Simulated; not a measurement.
Q: The table gives one normalised radial function P(r) = r R(r) (large component) of Ac3+ in [Hg] 6p5 6d1 (r in bohr). Calculated with a radial shooting solver on a logarithmic mesh with Libxc functionals: Dirac Kohn-Sham, PBEsol, spin-unpolarised, spherical densities, point nucleus; open shells are shared between the two j in proportion to 2j + 1.

| r | P |
|---|---|
| 0.001217 | 0.0000 |
| 0.00192 | 0.0001 |
| 0.003029 | 0.0002 |
| 0.004817 | 0.0007 |
| 0.007601 | 0.0020 |
| 0.01209 | 0.0059 |
| 0.01907 | 0.0168 |
| 0.03009 | 0.0432 |
| 0.04786 | 0.0950 |
| 0.07551 | 0.1499 |
| 0.1191 | 0.1152 |
| 0.1895 | -0.0911 |
| 0.2989 | -0.2137 |
| 0.4754 | 0.0889 |
| 0.7501 | 0.3490 |
| 1.184 | -0.0546 |
| 1.882 | -0.6392 |
| 2.97 | -0.6092 |
| 4.686 | -0.2060 |
| 7.452 | -0.0172 |

Which n and l does it have? It may be an empty orbital.

A: n = 6, l = 2: the number of nodes gives n - l - 1 = 3, the rise at small r points to l (for j = l - 1/2 the large component starts as r^gamma with gamma = sqrt(l^2 - (Z/c)^2) = 1.89 and the r^(l+1) term takes over further out; the orbital of l - 1 with the same j starts with the same power, but with a larger coefficient, and does not steepen), and the extent must fit the shell. The curve is that of 6d3/2; the two j differ most near the nucleus, where j = l - 1/2 has the larger amplitude, and in heavy atoms j = l - 1/2 is also the more compact. 6d3/2: eigenvalue -22.472 eV, 3 radial nodes at r = 0.159, 0.432, 1.14 bohr, <r> = 2.62 bohr, 90 % of the charge inside 3.82 bohr.

Timing: the calculation behind this took 0.23 s (wall time) on one thread (processor not recorded).
